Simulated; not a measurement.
Reactions of CH6F2GeSi, SMILES `F[CH](F)[GeH2][SiH3]`.

Isolated molecules relaxed with PBE0-D4/def2-TZVP; ΔE leaves out vibrations. CCSD(T)/CBS adds triple-zeta CCSD(T) − MP2 to the extrapolated MP2 energy (def2 sets, frozen cores). DFT in def2-TZVPP. B3LYP here is the variant with VWN-RPA as its local correlation; programs differ in this. For Ge, Se outer-core shells are correlated without core-valence functions, which leaves a few kJ/mol of doubt a bond. Scalar relativity is left out up to krypton. One conformer a species, not always the lowest.

| reaction | CCSD(T)/CBS(def2) (kJ/mol) |
| --- | --- |
| `F[CH](F)[GeH2][SiH3]` + `CC[SiH2][SeH]` → `[SiH3]C[SiH2][SeH]` + `[CH3][GeH2][CH](F)F` | -26 |
| `F[CH](F)[GeH2][SiH3]` + `C[NH][AlH][F]` → `[CH3][GeH2][CH](F)F` + `[F][AlH][NH][SiH3]` | -112 |
| `F[CH](F)[GeH2][SiH3]` + `OB(O)O[SiH3]` → `OB(O[SiH3])O[SiH3]` + `F[CH](F)[GeH3]` | ? |
| `F[CH](F)[GeH2][SiH3]` + `C[SiH2][SiH]1[CH2][AlH]1` → `[SiH3][SiH2][SiH]1[CH2][AlH]1` + `[CH3][GeH2][CH](F)F` | 16 |

**Question.** Fill in the missing values. (Estimate.)

**Answer.** The calculation gave: `F[CH](F)[GeH2][SiH3]` + `OB(O)O[SiH3]` → `OB(O[SiH3])O[SiH3]` + `F[CH](F)[GeH3]`: -55.4 kJ/mol.

Largest T1 diagnostic: 0.014, for `[SiH3][SiH2][SiH]1[CH2][AlH]1`.

Wall-clock times of runs on species here: PBE0-D4/def2-TZVP vibrational analysis (5 runs), 1.9 to 2.5 min each. They ran on 2 to 4 threads of Arm Neoverse V1 or Intel Xeon Platinum 8581C (where recorded). Some shared hosts; development build.
